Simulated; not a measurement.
Input:

Input:
```yaml
crystal:
  periodic: [false, false, false]
  atoms:
    - {symbol: Pb, position_ang: [-0.00000000, -0.00000000, -0.42772181]}
    - {symbol: Cl, position_ang: [0.00000000, 0.00000000, 2.06312872]}
basis:
  gaussian:
    orbitals: def2-SVP
magnetization: {spin_polarized: true, initial_magnetization: 1}
correlation: {method: ccsdt, electrons: outside_noble_gas}
```

### Question
Which total energy does the run end on?

### Answer
-651.43422 Eh (CCSDT/def2-SVP). The basis has 44 functions.
